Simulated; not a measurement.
`B[Si](O)(F)OC` + `NC[SiH3]` → `B[SiH2]CN` + `CO[SiH](O)F`  (formal exchange of groups at a B–Si bond)

Program: an electronic-structure code. Geometries: PBE0-D4/def2-TZVP. ΔE: electronic, gas phase. CCSD(T)/CBS adds triple-zeta CCSD(T) − MP2 to the extrapolated MP2 energy (def2 sets, frozen cores). Functionals use def2-TZVPP. B3LYP here is the variant with VWN-RPA as its local correlation; programs differ in this. Each species was taken in one conformer, which may not be the lowest.

```
             level  ΔE (kJ/mol)  difference from CCSD(T)/CBS
            PBE-D4         -4.1                          0.7
         r2SCAN-D4         -5.8                         -1.0
           PBE0-D4         -4.7                          0.1
          B3LYP-D4         -2.0                          2.8
            r2SCAN         -6.2                         -1.4
              PBE0         -6.0                         -1.2
             B3LYP         -4.3                          0.5
     HF/def2-TZVPP         -4.1                          0.7
    MP2/def2-TZVPP         -4.8                          0.0
SCS-MP2/def2-TZVPP         -4.0                          0.8
     HF/def2-QZVPP         -4.5                          0.3
    MP2/def2-QZVPP         -5.2                         -0.4
SCS-MP2/def2-QZVPP         -4.4                          0.4
      HF/CBS(def2)         -4.6                          0.2
     MP2/CBS(def2)         -5.3                         -0.5
    CCSD/CBS(def2)         -4.9                         -0.1
       CCSD(T)/CBS         -4.8                            0
```

Largest T1 diagnostic among the species: 0.012.

CCSD(T)/CBS has its own doubt, a few kJ/mol and more with outer-core shells, so smaller differences from it don't rank the levels.

Wall times of runs on species here (10 to 12 atoms): PBE-D4/def2-TZVPP single point (4 runs), 2 to 4 s each; PBE0-D4/def2-TZVPP single point (4 runs), 1.9 to 4.1 s each; r2SCAN-D4/def2-TZVPP single point (4 runs), 3.9 to 7.5 s each; MP2/def2-QZVPP single point (4 runs), 14 to 35 s each; PBE0-D4/def2-TZVP vibrational analysis (3 runs), 81 s to 3.7 min each; CCSD(T)/def2-TZVPP single point (4 runs), 38 s to 11 min each. They ran on 2 to 4 threads of Arm Neoverse V1 or Arm Neoverse V2 (where recorded). Some hosts were shared with other jobs. The program was a development build.
